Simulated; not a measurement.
cis-Ni(NH3)2(tfac)2 (C10H14F6N2NiO4), relaxed as a triplet with UKS PBE-D4/def2-SVP, starting from the GFN2-xTB geometry. Force threshold 0.03 eV/Å.

Single mean-field runs in def2-SVP are fitted with def2-universal-jkfit.

Start:

Cartesian coordinates in Å:
```
Ni 0.975 -0.425 0.719
N 2.657 -1.748 0.284
H 3.551 -1.315 0.482
H 2.585 -1.914 -0.714
H 2.580 -2.631 0.775
N 1.444 -0.221 2.842
H 2.384 0.040 3.116
H 1.186 -1.103 3.274
H 0.793 0.490 3.158
O 0.232 -0.690 -1.199
C -0.899 -1.146 -1.462
C -1.517 -0.780 -2.792
C -1.666 -1.980 -0.617
C -1.249 -2.330 0.654
C -2.230 -3.246 1.423
F -2.274 -4.480 0.881
F -3.491 -2.791 1.415
F -1.879 -3.405 2.702
O -0.193 -2.049 1.264
H -0.760 -0.364 -3.450
H -2.283 -0.026 -2.620
H -1.983 -1.646 -3.252
H -2.630 -2.316 -0.959
O 2.131 1.185 0.119
C 1.692 2.213 -0.427
C 2.663 3.091 -1.187
C 0.346 2.651 -0.412
C -0.650 1.953 0.245
C -2.077 2.512 0.035
F -2.521 2.250 -1.212
F -2.138 3.847 0.178
F -2.968 1.990 0.877
O -0.573 0.930 0.963
H 2.399 3.088 -2.242
H 3.674 2.714 -1.068
H 2.604 4.114 -0.825
H 0.083 3.536 -0.966
```

| step | energy (eV) | largest force component (eV/Å) | SCF passes |
| --- | --- | --- | --- |
| 1 | -79035.9338 | 1.477 | 27 |
| 2 | -79036.2621 | 0.550 | 25 |
| 3 | -79036.3051 | 0.490 | 25 |
| 4 | -79036.3157 | 0.301 | 24 |
| 5 | -79036.3213 | 0.204 | 29 |
| 6 | -79036.3346 | 0.081 | 25 |
| 7 | -79036.3426 | 0.050 | 23 |
| 8 | -79036.3456 | 0.610 | 31 |
| 9 | -79036.3579 | 0.257 | 25 |
| 10 | -79036.3769 | 0.046 | 32 |
| 11 (rejected) | -79036.3687 | 0.685 | 32 |
| 12 | -79036.3812 | 0.136 | 24 |
| 13 | -79036.3858 | 0.317 | 23 |
| 14 | -79036.3973 | 0.081 | 25 |
| 15 | -79036.4003 | 0.108 | 24 |
| 16 | -79036.4022 | 0.169 | 23 |
| 17 | -79036.4033 | 0.151 | 24 |
| 18 | -79036.4051 | 0.081 | 24 |
| 19 | -79036.4065 | 0.032 | 23 |
| 20 | -79036.4072 | 0.083 | 24 |
| 21 | -79036.4077 | 0.057 | 19 |
| 22 | -79036.4082 | 0.020 | 19 |
| 23 | -79036.4088 | 0.022 | 24 |
| 24 | -79036.4089 | 0.083 | 24 |
| 25 | -79036.4093 | 0.024 | 25 |
| 26 | -79036.4096 | 0.008 | 18 |

Force components are those of the run's own axes.

End:

```xyz
37

Ni    0.933   -0.441    0.681
N     2.515   -1.707    0.150
H     3.366   -1.145    0.015
H     2.248   -2.073   -0.774
H     2.743   -2.514    0.745
N     1.359   -0.222    2.726
H     2.319   -0.146    3.085
H     0.900   -1.019    3.189
H     0.851    0.623    3.022
O     0.265   -0.618   -1.242
C    -0.884   -1.092   -1.512
C    -1.483   -0.687   -2.842
C    -1.652   -1.931   -0.652
C    -1.255   -2.323    0.634
C    -2.167   -3.283    1.423
F    -1.507   -4.435    1.695
F    -3.304   -3.611    0.769
F    -2.520   -2.730    2.606
O    -0.205   -2.004    1.280
H    -0.679   -0.500   -3.578
H    -2.028    0.269   -2.688
H    -2.203   -1.430   -3.235
H    -2.620   -2.295   -1.017
O     2.154    1.077    0.108
C     1.719    2.168   -0.382
C     2.730    3.021   -1.122
C     0.370    2.620   -0.316
C    -0.668    1.926    0.327
C    -2.098    2.492    0.210
F    -2.833    1.694   -0.611
F    -2.145    3.745   -0.301
F    -2.713    2.515    1.408
O    -0.620    0.839    0.982
H     2.869    2.607   -2.144
H     3.711    2.966   -0.612
H     2.413    4.076   -1.220
H     0.120    3.568   -0.808
```

By distances, no bond broke or formed. The bond that changes most is Ni1–N2, from 2.18 to 2.09 Å (atoms count from 1).

The force fell under the threshold at step 22, but the optimiser went on. No frequencies were taken in this run, so the end may be a saddle point.

Run time 2 min (2 threads of AMD EPYC 7R13 on a shared host and a share (18 GiB) of an NVIDIA H100 80GB HBM3).
